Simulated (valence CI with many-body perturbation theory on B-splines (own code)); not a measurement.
Values are calculated unless marked as measured or tabulated.
**Hyperfine factors and g values of Ra⁸⁰⁺**

Method: relativistic CI+MBPT: six valence electrons over a frozen Dirac-Fock core [He], a basis of 9 s, 9 p, 8 d, 6 f, 3 g, 1 h functions for each j, with the one-electron correlation potential Σ1 (screened to all orders), the two-electron term Σ2, the three-electron term Σ3, Breit, model QED; selected single and double excitations, second order for the rest, scaled by the run's own slope (own B-spline code, finite nucleus).

No measured spectrum was set against this ion. As an estimate, large intervals hold to a few tenths of a per cent, small ones and those within an open d or f shell to about a per cent. Among the levels kept, up to 1900 cm⁻¹ of a level comes from second order outside the variational space, and about a tenth of that is noise between levels of different J, which matters for small intervals.

A/g_I is the dipole constant over the nuclear g factor μ/I (μ in nuclear magnetons, uniformly magnetised nucleus), B/Q the quadrupole constant per barn. Both hold the static response of the core; the bare values leave it out. Large factors of s and p1/2 electrons are usually good to 5 to 10 %; those of open d and f shells near neutrality can be off by tens of per cent, and small factors of p3/2, d and f electrons come from cancelling terms and can be off by a factor of two or in sign, in half-filled shells by more. B is blank for J = 1/2, where it vanishes, and for nearly pure S terms. Energies count from the lowest level. Levels with J = 0 are left out.

Levels are named by their leading jj configuration (3d3/2^4 stands for four electrons in 3d with j = 3/2), which in mixed levels can hold well under half, so a name can repeat and another be missing. Letters in brackets count levels of one name in rising energy.

```csv
Level,E (eV),g,A/g_I (MHz),A/g_I bare,B/Q (MHz/b),B/Q bare
(2s^2 2p1/2^2 2p3/2^2) J=2,0,1.286,1450000,1480000,93600,93700
(2s^2 2p1/2 2p3/2^3) J=1,3173,1.456,-2750000,-2700000,-1490000,-1490000
(2s^2 2p1/2 2p3/2^3) J=2,3191,1.106,5680000,5680000,-3070000,-3080000
(2s 2p1/2^2 2p3/2^3) J=2,3713,1.445,1.44e+07,1.43e+07,-2960000,-2970000
(2s 2p1/2^2 2p3/2^3) J=1,3821,1.131,-1.16e+07,-1.14e+07,-1330000,-1330000
(2s 2p1/2 2p3/2^4) J=1,6946,1.250,3.60e+07,3.57e+07,-147000,-147000
(2s^2 2p1/2^2 2p3/2 3s) J=2,12208,1.462,4920000,4910000,2950000,2950000
(2s^2 2p1/2^2 2p3/2 3s) J=1,12219,1.117,-2000000,-1940000,1490000,1490000
(2s^2 2p1/2^2 2p3/2 3p1/2) J=1,12371,1.448,456000,497000,1470000,1470000
(2s^2 2p1/2^2 2p3/2 3p1/2) J=2,12372,1.129,2450000,2470000,2920000,2930000
(2s^2 2p1/2^2 2p3/2 3p3/2) J=3,13283,1.301,943000,963000,3860000,3860000
(2s^2 2p1/2^2 2p3/2 3p3/2) J=1,13285,1.308,939000,960000,-1540000,-1540000
(2s^2 2p1/2^2 2p3/2 3p3/2) J=2,13321,1.298,946000,966000,42000,42000
(2s^2 2p1/2^2 2p3/2 3d3/2) J=2,13433,1.022,851000,866000,-637,-617
(2s^2 2p1/2^2 2p3/2 3d3/2) J=3,13443,1.044,849000,864000,3090000,3090000
(2s^2 2p1/2^2 2p3/2 3d3/2) J=1,13448,1.047,847000,862000,-1240000,-1240000
(2s^2 2p1/2^2 2p3/2 3d5/2) J=4,13649,1.222,598000,609000,3110000,3110000
(2s^2 2p1/2^2 2p3/2 3d5/2) J=2,13664,1.202,199000,201000,-2050000,-2060000
(2s^2 2p1/2^2 2p3/2 3d5/2) J=3,13682,1.201,489000,498000,-594000,-594000
(2s^2 2p1/2^2 2p3/2 3d5/2) J=1,13699,1.087,-943000,-965000,341000,342000
(2s^2 2p1/2 2p3/2^2 3s) J=2 [a],15367,1.564,2070000,2080000,131000,132000
(2s^2 2p1/2 2p3/2^2 3s) J=1 [a],15382,1.282,-6240000,-6150000,34200,34200
(2s^2 2p1/2 2p3/2^2 3s) J=3,15390,1.282,6610000,6600000,-5960,-5980
(2s^2 2p1/2 2p3/2^2 3s) J=2 [b],15402,1.000,3450000,3480000,-35300,-35300
(2s^2 2p1/2 2p3/2^2 3s) J=1 [b],15467,1.282,1.69e+07,1.68e+07,-17300,-17400
(2s^2 2p1/2 2p3/2^2 3p1/2) J=1 [a],15524,1.619,-3770000,-3700000,51400,51400
(2s^2 2p1/2 2p3/2^2 3p1/2) J=2 [a],15532,1.176,2440000,2460000,10900,10900
(2s^2 2p1/2 2p3/2^2 3p1/2) J=3,15547,1.061,4970000,4970000,-24000,-24000
(2s^2 2p1/2 2p3/2^2 3p1/2) J=2 [b],15605,1.280,2260000,2290000,77600,77600
(2s^2 2p1/2 2p3/2^2 3p1/2) J=1 [b],15618,0.613,1.20e+07,1.19e+07,-4040,-4040
(2s 2p1/2^2 2p3/2^2 3s) J=3,15833,1.511,1.24e+07,1.24e+07,246000,246000
(2s 2p1/2^2 2p3/2^2 3s) J=2 [a],15872,1.345,1.24e+07,1.23e+07,125000,126000
```

Run time: the calculation behind this needed 4.8 min of wall time on one thread of Intel Xeon at 2.3 GHz. The host was shared, so the time is rough.
